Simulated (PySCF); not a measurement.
Predicted microwave data (PBE0-D3(BJ)/def2-SVP geometry optimisation, gas phase (PySCF 2.14.0)) for one isomer of C5H3O3 (doublet):

```
Rotational constants : A = 5677, B = 1628, C = 1265 MHz
Dipole components    : |μa| = 4.57 D, |μb| = 0.67 D, |μc| = 0.00 D
Inertial defect      : 0.00 u·Å²
κ                    : -0.84
```

Question: Which candidate fits, each taken in the one conformer that was computed?
A. `c1(cocc1)C(=O)[O]` [radical]
B. `[O:1]=[C:2]([OH:3])[c:4]1[c:5][o:6][cH:7][cH:8]1` (doublet state) with O1–C2–O3–H 0°, O1–C2–C4–C5 0°
C. `[O:1]=[C:2]([OH:3])[c:4]1[c:5][cH:6][o:7][cH:8]1` (doublet state) with O1–C2–O3–H 0°, O1–C2–C4–C5 180°
D. `[O]C(=O)c1ccco1` [radical]

Answer: D. It is [O]C(=O)c1ccco1, an asymmetric top, point group Cs. The candidates at the same level (rigid rotor, commonest isotopes):

```json
{"SMILES": "O=C(O)c1[c]occ1", "A (MHz)": "5630", "B (MHz)": "1546", "C (MHz)": "1213", "μa (D)": "1.01", "μb (D)": "2.63", "μc (D)": "0.00", "Δ (u·Å²)": "0.00", "point group": "Cs", "rotor": "asymmetric top"}
{"SMILES": "[O]C(=O)c1ccoc1", "A (MHz)": "5716", "B (MHz)": "1546", "C (MHz)": "1217", "μa (D)": "3.70", "μb (D)": "0.26", "μc (D)": "0.00", "Δ (u·Å²)": "-0.01", "point group": "Cs", "rotor": "asymmetric top"}
{"SMILES": "O=C(O)c1[c]coc1", "A (MHz)": "5677", "B (MHz)": "1542", "C (MHz)": "1213", "μa (D)": "0.86", "μb (D)": "0.88", "μc (D)": "0.00", "Δ (u·Å²)": "0.00", "point group": "Cs", "rotor": "asymmetric top"}
{"SMILES": "[O]C(=O)c1ccco1", "A (MHz)": "5677", "B (MHz)": "1628", "C (MHz)": "1265", "μa (D)": "4.57", "μb (D)": "0.67", "μc (D)": "0.00", "Δ (u·Å²)": "0.00", "point group": "Cs", "rotor": "asymmetric top"}
```

`[O]C(=O)c1ccoc1` has B 5 % too low; `O=C(O)c1[c]occ1` has B 5 % too low; `O=C(O)c1[c]coc1` has B 5 % too low. In the right answer the mirror of this Cs structure is the ab plane, so μc vanishes by symmetry. No structure here is proved a minimum.

Timing: 4 timed runs behind this (PBE0-D3(BJ)/def2-SVP geometry optimisation; inputs of 11 atoms) took 51 s to 10 min of wall time each, on one thread (processor not recorded).
